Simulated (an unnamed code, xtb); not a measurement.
# CH6FSi2: where a starting geometry ends

The starting geometry of this gas-phase doublet has its atoms placed at random.

| atom | x (Å) | y (Å) | z (Å) |
| --- | --- | --- | --- |
| C | 0.7780 | 2.1690 | 1.2206 |
| F | 1.0618 | 1.8348 | -0.0448 |
| Si | 0.6704 | -0.1115 | 0.9861 |
| Si | -0.4138 | 0.1915 | -0.6486 |
| H | 0.1131 | 0.5445 | -1.9257 |
| H | -0.6697 | 2.0441 | -1.2581 |
| H | -1.3555 | -0.8012 | -0.7798 |
| H | -1.1280 | 1.5622 | -0.1227 |
| H | -1.7135 | 1.2127 | -1.5125 |
| H | 0.2576 | -1.6909 | 0.7742 |

Task: One run relaxed it with r2SCAN-D4/def2-SVP. What is a likely outcome?

Result: It falls apart into CH4FSi2 + H2. Distances that change by over a tenth: Si3–Si4 (1.98 → 2.33 Å). Contacts that open: Si4–H8 (1.63 → 3.62 Å). Contacts that close: C1–Si3 (2.30 → 1.74 Å), Si4–H9 (1.87 → 1.49 Å), H6–H8 (1.32 → 0.76 Å).

The energy falls by 10.67 eV over 29 steps:

```tsv
step	E − E(last) (eV)
1	10.669
4	6.213
7	3.225
10	0.606
13	0.062
17	0.014
20	0.007
23	0.002
26	0.001
29	0.000
```

Final geometry (Å):

```tsv
atom	x (Å)	y (Å)	z (Å)
C	1.1980	1.1719	1.1638
F	1.6434	2.2624	0.6089
Si	0.4158	-0.3047	0.6771
Si	-0.8066	-0.3376	-1.3076
H	-0.1384	0.6113	-2.2447
H	-1.2545	3.1968	-0.6604
H	-0.7880	-1.7142	-1.8887
H	-0.5402	3.1579	-0.4087
H	-2.2277	0.0741	-1.0976
H	0.0985	-1.1626	1.8466
```

From the same start GFN2-xTB reaches the same bonding as this run.

From so rough a start the end depends on the optimiser's path, so another program may land elsewhere. The end wasn't checked by frequencies. Open shells are spin-unrestricted. Run with the unnamed code, 4.6 min on 2 threads of Arm Neoverse V1, on a shared host.
